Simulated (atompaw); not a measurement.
Cs: PAW (atompaw) pseudisation with LDA (PW92), scalar-relativistic reference atom.

| Item | Value |
| --- | --- |
| Element | Cs |
| Generator | atompaw 4.2.0.5 |
| Type | PAW |
| Functional | LDA (PW92) |
| Relativity | scalar-relativistic |
| Frozen core | [Xe] |
| Valence charge | 1 |
| Reference configuration | 5d0 6s0.75 6p0.25 |
| Partial waves | 6s (bound): rc 3.00 bohr; 6s channel at 2.3 Ry: rc 3.00 bohr; 6p (bound): rc 3.00 bohr; 6p channel at 0.85 Ry: rc 3.00 bohr; 5d (bound, empty): rc 3.00 bohr; 5d channel at 1.15 Ry: rc 3.00 bohr; 4f channel at -0.1 Ry: rc 3.00 bohr; 4f channel at 0.9 Ry: rc 3.00 bohr |
| Local potential | bessel scheme, radius 2.35 bohr |
| Core correction | smooth core density matched at 1.90 bohr |
| Augmentation charge | sinc compensation charge, radius 2.90 bohr; PAW radius 3.00 bohr; waves and projectors: custom rrkj gramschmidtortho |

(1) Does the generator finish with these settings?

Answers

(1) No. atompaw 4.2.0.5 stopped with "atompaw: The overlap operator has at least one negative eigenvalue!": the overlap operator built from these waves and projectors is not positive definite.

The atompaw run behind this lasted 6.3 s of wall time on one thread (processor not recorded).
